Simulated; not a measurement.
Species: Er4+. Configuration: [Xe] 4f10 (the NIST ground configuration). All-electron calculation, Dirac Kohn-Sham, PBE, spin-unpolarised, spherical densities, finite nucleus; open shells are shared between the two j in proportion to 2j + 1; Fermi nuclear charge, rms radius 5.2516 fm. Program: a radial shooting solver on a logarithmic mesh with Libxc functionals.

Unscreened Slater integrals over Kohn-Sham orbitals (hartree). Large and small components are both included.

\begin{tabular}{lr}
integral & value \\ \hline
F0(4f7/2,4f7/2) & 1.2649 \\
F2(4f7/2,4f7/2) & 0.60227 \\
F4(4f7/2,4f7/2) & 0.37803 \\
F6(4f7/2,4f7/2) & 0.27200 \\
F0(4f7/2,4f5/2) & 1.2731 \\
F2(4f7/2,4f5/2) & 0.60637 \\
F4(4f7/2,4f5/2) & 0.38065 \\
G2(4f7/2,4f5/2) & 0.60467 \\
G4(4f7/2,4f5/2) & 0.37964 \\
G6(4f7/2,4f5/2) & 0.27319 \\
F0(4f7/2,5p3/2) & 0.77197 \\
F2(4f7/2,5p3/2) & 0.25783 \\
G2(4f7/2,5p3/2) & 0.12405 \\
G4(4f7/2,5p3/2) & 0.098056 \\
F0(4f7/2,5p1/2) & 0.81258 \\
G4(4f7/2,5p1/2) & 0.11438 \\
F0(4f5/2,4f5/2) & 1.2814 \\
F2(4f5/2,4f5/2) & 0.61062 \\
F4(4f5/2,4f5/2) & 0.38339 \\
F0(4f5/2,5p3/2) & 0.77376 \\
F2(4f5/2,5p3/2) & 0.25565 \\
G2(4f5/2,5p3/2) & 0.12096 \\
G4(4f5/2,5p3/2) & 0.095978 \\
F0(4f5/2,5p1/2) & 0.81466 \\
G2(4f5/2,5p1/2) & 0.14372 \\
F0(5p3/2,5p3/2) & 0.63891 \\
F2(5p3/2,5p3/2) & 0.34641 \\
F0(5p3/2,5p1/2) & 0.65806 \\
G2(5p3/2,5p1/2) & 0.35205 \\
F0(5p1/2,5p1/2) & 0.67976 \\
\end{tabular}

The run behind this took 0.13 s of wall time on one thread (processor not recorded).
